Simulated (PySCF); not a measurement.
NICS in isomers of C3H6N2SSi.

Definitions: NICS(0) = −σiso at the ring centroid; NICS(1) = −σiso and NICS(1)zz = −σzz at ±1 Å along the ring normal z. Level: GIAO PBE0/pcSseg-1 (PySCF, non-relativistic, gas phase) on the GFN2-xTB geometries, one conformer each. Atom numbers follow the mapped SMILES.

Question: Order these rings by mean NICS(1)zz, lowest (most negative) first (ppm).
A. ring C2–N3–N4–C5–S7 in `[CH3:1][c:2]1[n:3][n:4][c:5]([SiH3:6])[s:7]1`
B. ring C2–S3–N4–N5–C6 in `[CH3:1][c:2]1[s:3][n:4][n:5][c:6]1[SiH3:7]`
C. ring C2–N3–N4–S5–C6 in `[CH3:1][c:2]1[n:3][n:4][s:5][c:6]1[SiH3:7]`

Answer: C (-33.6), B (-30.8), A (-27.9).

| SMILES | ring | NICS(0) | NICS(1) | NICS(1)zz | HOMA | rms pucker (Å) | ring atoms with four or more neighbours |
| --- | --- | --- | --- | --- | --- | --- | --- |
| Cc1nnsc1[SiH3] | 5-membered ring with 2 N and S; formal bonds all aromatic | -13.1 | -14.0 | -33.6 | – | 0.00 | 0 |
| Cc1snnc1[SiH3] | 5-membered ring with 2 N and S; formal bonds all aromatic | -11.5 | -13.0 | -30.8 | – | 0.00 | 0 |
| Cc1nnc([SiH3])s1 | 5-membered ring with 2 N and S; formal bonds all aromatic | -12.1 | -12.3 | -27.9 | 0.65 | 0.00 | 0 |

NICS(0) gives another order. The isotropic NICS(1) gives the same order. HOMA uses Krygowski's 1993 parameters; it is left out where a ring has a four-coordinate atom, a triple bond, no multiple bond or a kind of bond without parameters. NICS(1) and NICS(1)zz are means over the two faces.

Timing: 3 timed runs behind this (PBE0/pcSseg-1 NMR shielding; inputs of 13 atoms) took 25 to 57 s of wall time each, on one thread of Arm Neoverse V1 (where recorded). Some hosts were shared with other jobs.
